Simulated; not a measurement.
Ti₂C₂. The state is a singlet with charge 0. Geometry PBE0-D4/def2-SVP; atoms count from 1.

Cartesian coordinates in Å:
```
Ti -1.774 -0.003 2.000
Ti -0.520 -0.001 0.585
C 0.723 0.001 -0.815
C 1.571 0.003 -1.770
```

The restricted singlet is unstable towards broken spin symmetry in Hartree–Fock (as tested in another run); at PBE0-D4/def2-TZVP this wasn't settled. No other spin state of charge 0 was run. Another isomer (quintet) lies 3.12 eV lower at PBE0-D4/def2-TZVP; other spin states weren't run for this one.

Question: Estimate the Mulliken populations from the PBE0/def2-TZVP orbitals of the program.

Answer: 
```tsv
atom	charge (e)	d electrons
Ti1	0.36	2.77
Ti2	0.36	2.49
C3	-0.34	–
C4	-0.37	–
```
Mulliken values and Mayer orders depend strongly on the basis.

Question: And the Mayer bond orders between bonded heavy atoms (over 0.3)?

Answer: Ti1–Ti2 2.90 (1.89 Å); Ti2–C3 1.30 (1.87 Å); C3–C4 2.16 (1.28 Å). Values over 0.3 also appear between atoms too far apart for a bond (Ti1–C3 0.33 at 3.76 Å; Ti2–C4 0.35 at 3.15 Å); they arise where an orbital or an unpaired electron spreads over both atoms.
